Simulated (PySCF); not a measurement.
Someone meant to run CCSD/STO-3G run with PySCF on norbornadiene (C7H8), singlet, geometry from GFN2-xTB.

PySCF was given this input:
```python
from pyscf import gto, scf, cc

mol = gto.Mole()
mol.atom = '''
C     2.39396643   -0.80478160    1.18449084
C     1.68504709    1.56187537    1.58206475
C    -0.52353543    2.09436460   -0.18118127
C    -2.66058944    0.40235697    0.73562214
C    -1.95167010   -1.96429999    0.33804821
C     0.66652719   -1.87854153   -0.84858845
C     0.34260823    0.51711212   -2.46732838
H     3.84101066   -1.88007586    2.11385651
H     2.40724253    2.90641700    2.91793784
H    -0.99127052    4.06965639   -0.48572696
H    -4.35677095    1.10161855    1.60044403
H    -2.92300280   -3.68487431    0.79636270
H     1.30498286   -3.59615800   -1.77350457
H    -1.09941583    0.33019682   -3.92596113
H     2.10310028    1.18470370   -3.30217538
'''
mol.basis = 'sto-3g'
mol.charge = 0
mol.spin = 0
mol.verbose = 4
mol.build()

mf = scf.RHF(mol)
mf.kernel()

mycc = cc.CCSD(mf)
mycc.kernel()
print('E(CCSD) = %.10f' % mycc.e_tot)
```

The log (banner, timings and long lists left out):

```
cycle = 9  E_corr(CCSD) = -1.42539958111328  dE = 0.0359939812  norm(t1,t2) = 0.111923
cycle = 10  E_corr(CCSD) = -1.41443460772337  dE = 0.0109649734  norm(t1,t2) = 0.128033
cycle = 11  E_corr(CCSD) = -1.41255426382863  dE = 0.00188034389  norm(t1,t2) = 0.14371
cycle = 12  E_corr(CCSD) = -1.42143423223499  dE = -0.00887996841  norm(t1,t2) = 0.138527
cycle = 13  E_corr(CCSD) = -1.46332458021129  dE = -0.041890348  norm(t1,t2) = 0.124542
cycle = 14  E_corr(CCSD) = -1.47579629690391  dE = -0.0124717167  norm(t1,t2) = 0.148507
cycle = 15  E_corr(CCSD) = -1.42773223053233  dE = 0.0480640664  norm(t1,t2) = 0.0925669
cycle = 16  E_corr(CCSD) = -1.41567118865536  dE = 0.0120610419  norm(t1,t2) = 0.124987
cycle = 17  E_corr(CCSD) = -1.4317188599304  dE = -0.0160476713  norm(t1,t2) = 0.167478
cycle = 18  E_corr(CCSD) = -1.43090043680874  dE = 0.000818423122  norm(t1,t2) = 0.193329
cycle = 19  E_corr(CCSD) = -1.43351046698079  dE = -0.00261003017  norm(t1,t2) = 0.191466
cycle = 20  E_corr(CCSD) = -1.39957582464912  dE = 0.0339346423  norm(t1,t2) = 0.293689
cycle = 21  E_corr(CCSD) = -1.39817452891832  dE = 0.00140129573  norm(t1,t2) = 0.184706
cycle = 22  E_corr(CCSD) = -1.41073794173337  dE = -0.0125634128  norm(t1,t2) = 0.206976
cycle = 23  E_corr(CCSD) = -1.42310138813128  dE = -0.0123634464  norm(t1,t2) = 0.170047
cycle = 24  E_corr(CCSD) = -1.44367921108517  dE = -0.020577823  norm(t1,t2) = 0.152799
cycle = 25  E_corr(CCSD) = -1.44613402449543  dE = -0.00245481341  norm(t1,t2) = 0.148408
cycle = 26  E_corr(CCSD) = -1.45324657088367  dE = -0.00711254639  norm(t1,t2) = 0.152348
cycle = 27  E_corr(CCSD) = -1.44634161891809  dE = 0.00690495197  norm(t1,t2) = 0.122347
cycle = 28  E_corr(CCSD) = -1.4344828915022  dE = 0.0118587274  norm(t1,t2) = 0.159414
cycle = 29  E_corr(CCSD) = -1.44856940408487  dE = -0.0140865126  norm(t1,t2) = 0.277487
cycle = 30  E_corr(CCSD) = -1.44053744026823  dE = 0.00803196382  norm(t1,t2) = 0.330302
cycle = 31  E_corr(CCSD) = -1.43277926151476  dE = 0.00775817875  norm(t1,t2) = 0.213217
cycle = 32  E_corr(CCSD) = -1.41182564508345  dE = 0.0209536164  norm(t1,t2) = 0.194527
cycle = 33  E_corr(CCSD) = -1.38482964174869  dE = 0.0269960033  norm(t1,t2) = 0.164763
cycle = 34  E_corr(CCSD) = -1.38843899451304  dE = -0.00360935276  norm(t1,t2) = 0.197169
cycle = 35  E_corr(CCSD) = -1.39819029548348  dE = -0.00975130097  norm(t1,t2) = 0.222215
cycle = 36  E_corr(CCSD) = -1.34806199180975  dE = 0.0501283037  norm(t1,t2) = 0.21329
cycle = 37  E_corr(CCSD) = -1.31895406371148  dE = 0.0291079281  norm(t1,t2) = 0.401411
cycle = 38  E_corr(CCSD) = -1.40390068066371  dE = -0.084946617  norm(t1,t2) = 0.633031
cycle = 39  E_corr(CCSD) = -1.42841569270217  dE = -0.024515012  norm(t1,t2) = 0.199788
cycle = 40  E_corr(CCSD) = -1.4452914060011  dE = -0.0168757133  norm(t1,t2) = 0.147854
cycle = 41  E_corr(CCSD) = -1.4807516195901  dE = -0.0354602136  norm(t1,t2) = 0.124746
cycle = 42  E_corr(CCSD) = -1.51263242755983  dE = -0.031880808  norm(t1,t2) = 0.135111
cycle = 43  E_corr(CCSD) = -1.51556172836376  dE = -0.0029293008  norm(t1,t2) = 0.184142
cycle = 44  E_corr(CCSD) = -1.51957692312951  dE = -0.00401519477  norm(t1,t2) = 0.194126
cycle = 45  E_corr(CCSD) = -1.48695023048209  dE = 0.0326266926  norm(t1,t2) = 0.224356
cycle = 46  E_corr(CCSD) = -1.47823635097366  dE = 0.00871387951  norm(t1,t2) = 0.165801
cycle = 47  E_corr(CCSD) = -1.4549558777742  dE = 0.0232804732  norm(t1,t2) = 0.116783
cycle = 48  E_corr(CCSD) = -1.48733887386753  dE = -0.0323829961  norm(t1,t2) = 0.124492
cycle = 49  E_corr(CCSD) = -1.50159177260809  dE = -0.0142528987  norm(t1,t2) = 0.116705
cycle = 50  E_corr(CCSD) = -1.55917360150356  dE = -0.0575818289  norm(t1,t2) = 0.126408
CCSD not converged
E(CCSD) = -264.5141993945359  E_corr = -1.559173601503555
E(CCSD) = -264.5141993945
```

Q: Why isn't this the intended calculation, and what should change?

A: Coordinates in bohr were typed where the program reads ångström. The run doesn't converge: `CCSD not converged`. Mend: convert the coordinates to ångström or declare the unit.
```diff
 mol.atom = '''
-C     2.39396643   -0.80478160    1.18449084
-C     1.68504709    1.56187537    1.58206475
-C    -0.52353543    2.09436460   -0.18118127
-C    -2.66058944    0.40235697    0.73562214
-C    -1.95167010   -1.96429999    0.33804821
-C     0.66652719   -1.87854153   -0.84858845
-C     0.34260823    0.51711212   -2.46732838
-H     3.84101066   -1.88007586    2.11385651
-H     2.40724253    2.90641700    2.91793784
-H    -0.99127052    4.06965639   -0.48572696
-H    -4.35677095    1.10161855    1.60044403
-H    -2.92300280   -3.68487431    0.79636270
-H     1.30498286   -3.59615800   -1.77350457
-H    -1.09941583    0.33019682   -3.92596113
-H     2.10310028    1.18470370   -3.30217538
+    C     1.266832   -0.425872    0.626806
+    C     0.891689    0.826509    0.837193
+    C    -0.277043    1.108290   -0.095877
+    C    -1.407923    0.212918    0.389274
+    C    -1.032779   -1.039463    0.178887
+    C     0.352711   -0.994081   -0.449054
+    C     0.181300    0.273644   -1.305654
+    H     2.032575   -0.994893    1.118605
+    H     1.273858    1.538010    1.544106
+    H    -0.524558    2.153569   -0.257036
+    H    -2.305504    0.582951    0.846919
+    H    -1.546786   -1.949952    0.421417
+    H     0.690567   -1.903005   -0.938498
+    H    -0.581786    0.174733   -2.077529
+    H     1.112913    0.626918   -1.747436
 '''
```
The mended run converges to -266.90964 Eh.
